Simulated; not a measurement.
Reactions of `C[SiH2]C[SiH2]Cl`.

Calculated with an electronic-structure code (gas phase, PBE0-D4/def2-TZVP geometries, no zero-point term in ΔE). CCSD(T)/CBS adds triple-zeta CCSD(T) − MP2 to the extrapolated MP2 energy (def2 sets, frozen cores). This one scheme is used for every species, atoms too. Functionals use def2-TZVPP. Open shells (•) are unrestricted, without spin–orbit coupling. Spin–orbit coupling would lower the free atoms: a little for C, Cl, Si. Bonds to Se are less sure, by a few kJ/mol each and by 10 to 20 or more in all where they break to atoms, as the def2 sets lack core-valence functions. Scalar relativity is left out up to krypton. Each species was taken in one conformer, which may not be the lowest.

```csv
reaction,PBE0-D4 (kJ/mol),CCSD(T)/CBS(def2) (kJ/mol)
`C[SiH2]C[SiH2]Cl` + `NBO` → `NBO[SiH2]Cl` + `C[SiH2]C`,-84,-92
`C[SiH2]C[SiH2]Cl` + `B[SeH]` → `B[Se][SiH2]C` + `C[SiH2]Cl`,-57,-57
`C[SiH2]C[SiH2]Cl` + NH₃ → `N[SiH2]C[SiH2]Cl` + CH₄,-49,-52
`C[SiH2]C[SiH2]Cl` → `C[SiH2][SiH](C)Cl`,-3,7
`C[SiH2]C[SiH2]Cl` → 2 C• + Cl• + 9 H• + 2 Si•,4847,4866
`C[SiH2]C[SiH2]Cl` + `C=N` → `C=NC[SiH2]C` + `[SiH3]Cl`,73,77
`C[SiH2]C[SiH2]Cl` + `N[SiH](Cl)CCl` → `N[SiH2]C[SiH2]Cl` + `C[SiH](Cl)CCl`,9,8
`C[SiH2]C[SiH2]Cl` + H₂ → `[SiH3]C[SiH2]Cl` + CH₄,-25,-24
`C[SiH2]C[SiH2]Cl` + `OC1=CN1` → `[SiH3]C[SiH2]Cl` + `CC1=C(O)N1`,16,20
`C[SiH2]C[SiH2]Cl` + `O=CCO` → `COCC=O` + `[SiH3]C[SiH2]Cl`,103,101
```

Largest T1 diagnostic: 0.014, for `O=CCO`.

Wall-clock times of runs on species here (2 to 14 atoms): PBE0-D4/def2-TZVPP single point (22 runs), 0.05 to 6 s each on 2 to 4 threads, plus one NVIDIA H100 GPU for 2 of the runs; PBE0-D4/def2-TZVP vibrational analysis (17 runs), 0.15 s to 3.5 min each on 2 to 4 threads. They ran on various AMD EPYC and Arm Neoverse processors (where recorded). Some hosts and some GPUs were shared with other jobs. The program was a development build.
